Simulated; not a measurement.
**Energy profile**

The step: SiN₂H₆ ([NH2][SiH2][NH2]) + CH₄ → CH₇NSi ([CH3][SiH2][NH2]) + NH₃; bonds formed: Si1–C7, N2–H6; bonds broken: Si1–N2, H6–C7 (atoms numbered as in the saddle structure below).

```
atom    x (Å)    y (Å)    z (Å)
 Si1  -0.4651   0.1538   0.5525
  N2   0.5224  -1.3450  -0.0975
  H3  -1.7471  -0.6143   0.5628
  H4  -0.9322   1.5827   0.5602
  N5   0.5194   0.3345   1.9520
  H6   0.2131  -0.5189  -1.0499
  C7  -0.2450   0.6603  -1.6361
  H8   1.5108  -1.4144   0.1083
  H9   0.0757  -2.2498  -0.0280
 H10   0.4300   1.1533   2.5298
 H11   1.0237  -0.4098   2.4030
 H12   0.0227   0.1631  -2.5814
 H13  -1.2960   0.9449  -1.7176
 H14   0.3675   1.5598  -1.5579
```

Electronic energies by CCSD(T) at an estimated basis limit (MP2 extrapolated from triple and quadruple zeta, plus CCSD(T) − MP2 in triple zeta), on PBE0-D4/def2-TZVP structures; CH₁₀N₂Si, closed shell; no counterpoise correction. Program: an electronic-structure code. Basis: def2-TZVPP and def2-QZVPP. Cores are frozen in the correlated methods. Extrapolation: Hartree–Fock as exp(−7.88 √X), correlation as X^−2.97.

(1) Give the profile in kcal/mol, counted from the separated reactants. (An estimate is asked for; the value comes from the calculation.)

T1 diagnostic: at most 0.011.

Results:

(1) Computed:
| point | kcal/mol |
| --- | --- |
| separated: SiN₂H₆ (linked as [NH2][SiH2][NH2]; Si1, N2, H3, H4, N5, H8, H9, H10, H11; singlet) + CH₄ (H6, C7, H12, H13, H14; singlet) | 0.00 |
| start structure | -0.65 |
| saddle | 65.64 |
| end structure | 11.75 |
| separated: CH₇NSi (linked as [CH3][SiH2][NH2]; Si1, H3, H4, N5, C7, H10, H11, H12, H13, H14; singlet) + NH₃ (N2, H6, H8, H9; singlet) | 15.83 |

For scale, one of the runs: CCSD(T)/def2-TZVPP, 275 basis functions, launched by `dft run in.yaml --threads 8 --pin off --events-out ev --progress --plain --max-ram 19148MiB`. The run took 110 s on 8 CPU threads of an Arm Neoverse V1 (shared host), with 7.5 GiB of host memory at its peak.
